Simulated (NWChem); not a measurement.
C₂H₆O₂Si; SMILES [SiH2]1OC[C@@H]1O

```xyz
11

O      0.2317    -1.9363     0.3267
C      0.0256    -0.8064    -0.4815
C     -1.2716    -0.0688    -0.0780
O     -0.8044     1.2467     0.2581
Si     0.8233     0.8668     0.0019
H      1.0917    -2.3112     0.1132
H      0.0354    -1.0572    -1.5597
H     -2.0236    -0.0095    -0.8829
H     -1.7230    -0.5705     0.7951
H      1.4738     1.7156    -1.0423
H      1.6769     0.8660     1.2279
```
Atoms are numbered in this order, from 1.

Program: NWChem. Coordinates come from a PBE0/def2-SVP optimisation. Level M06-2X/def2-SVP: energy and gradient on several grids; changes count from the extra-fine grid, which is no exact limit either.

Question: Which is the coarsest grid (xcoarse; medium; xfine; fine; coarse) from which on the energy stays within 100 μHa and each gradient component within 200 μHa/bohr of xfine?

Answer: fine.
```
grid     size of the energy change (μHa)  largest change of a gradient component (μHa/bohr)  time, medium = 1 (rough)
-------  -------------------------------  -------------------------------------------------  ------------------------
xcoarse                             2000                                               5000                   about 1
coarse                               100                                                400                   about 1
medium                                60                                                600                   about 1
fine                                < 10                                                 40                   about 1
xfine                               < 10                                               < 30                         3
```
